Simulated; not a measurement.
`C[CH2][Cd][N](C)C`, charge 0, multiplicity 1.

(1) Give a relaxed structure at PBE0-D4/def2-TZVP. (An estimate is asked.)

## Answers

(1) Computed: 
Cartesian coordinates in Å:
```
C 0.380 2.122 2.556
C -0.571 2.085 1.366
Cd -0.318 0.450 0.062
N -0.152 -1.075 -1.239
C 0.823 -1.097 -2.291
C -0.697 -2.378 -0.986
H 0.193 2.997 3.190
H 1.426 2.171 2.245
H 0.276 1.239 3.192
H -1.611 2.063 1.704
H -0.467 2.991 0.762
H 1.686 -1.750 -2.069
H 1.217 -0.097 -2.494
H 0.387 -1.467 -3.235
H -1.456 -2.349 -0.199
H -1.183 -2.791 -1.886
H 0.067 -3.115 -0.678
```
Point group Cs.
This is one stationary point; other conformers may exist.

Wall-clock time of a run on this molecule (17 atoms): PBE0-D4/def2-TZVP relaxation, 66 s. It ran on one NVIDIA H100 GPU, with 2 threads (processor not recorded). The GPU was shared, so the time is rough. The program was a development build.
